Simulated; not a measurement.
Values are calculated unless marked as measured or tabulated.
Species: Ru+. Configuration: [Kr] 4d6.5 5d0.5 (fractional occupations, a model configuration).

Code: a radial shooting solver on a logarithmic mesh with Libxc functionals. Model: scalar-relativistic Kohn-Sham, r2SCAN, spin-polarised, spherical densities, finite nucleus; open shells are filled with parallel spins first (spin-orbit coupling, left out, can overturn this in heavy ions); meta-GGA in the generalised Kohn-Sham scheme; Fermi nuclear charge, rms radius 4.4809 fm.

Energy parts (eV):
| part | energy |
|---|---|
| total | -123292.957 |
| kinetic | 127498.959 |
| electron-nucleus | -296949.723 |
| Hartree | 49794.751 |
| exchange-correlation | -3636.943 |

Orbitals (lengths in bohr, moments of r in powers of bohr; <r^-3> diverges for s and p1/2; r(90%) holds 90 % of the orbital's charge):
1s down: occ. 1; eigenvalue (eV) -21994.22; r(90%) 0.0599
1s up: occ. 1; eigenvalue (eV) -21994.20; r(90%) 0.0599
2s up: occ. 1; eigenvalue (eV) -3184.985; r(90%) 0.225
2s down: occ. 1; eigenvalue (eV) -3184.268; r(90%) 0.225
2p up: occ. 3; eigenvalue (eV) -2850.914; r(90%) 0.207; <r^-3> 3000
2p down: occ. 3; eigenvalue (eV) -2850.393; r(90%) 0.207; <r^-3> 3001
3s up: occ. 1; eigenvalue (eV) -575.5470; r(90%) 0.592
3s down: occ. 1; eigenvalue (eV) -575.3589; r(90%) 0.592
3p up: occ. 3; eigenvalue (eV) -464.8262; r(90%) 0.606; <r^-3> 516.8
3p down: occ. 3; eigenvalue (eV) -464.5636; r(90%) 0.606; <r^-3> 516.1
3d up: occ. 5; eigenvalue (eV) -287.2522; r(90%) 0.611; <r^-3> 69.28
3d down: occ. 5; eigenvalue (eV) -286.7034; r(90%) 0.610; <r^-3> 69.21
4s up: occ. 1; eigenvalue (eV) -90.9559; r(90%) 1.49
4s down: occ. 1; eigenvalue (eV) -87.9931; r(90%) 1.48
4p up: occ. 3; eigenvalue (eV) -60.3137; r(90%) 1.67; <r^-3> 76.55
4p down: occ. 3; eigenvalue (eV) -57.1003; r(90%) 1.67; <r^-3> 78.15
4d up: occ. 5; eigenvalue (eV) -17.2075; r(90%) 2.46; <r^-3> 5.831
4d down: occ. 1.5; eigenvalue (eV) -13.9517; r(90%) 2.59; <r^-3> 5.710
5d up: occ. 0.5; eigenvalue (eV) -3.3121; r(90%) 10.1; <r^-3> 0.2030

The highest occupied level is 5d up at -3.312 eV. The spin density at the nucleus is -3.489 e/bohr^3 (1s 0.014, 2s -1.440, 3s 1.275, 4s -3.338). Spin moment in Bohr magnetons: 4. The electron density at the nucleus is 1.124e+05 e/bohr^3 (large components only).

Cost: the run behind this needed 0.14 s on one thread (processor not recorded).
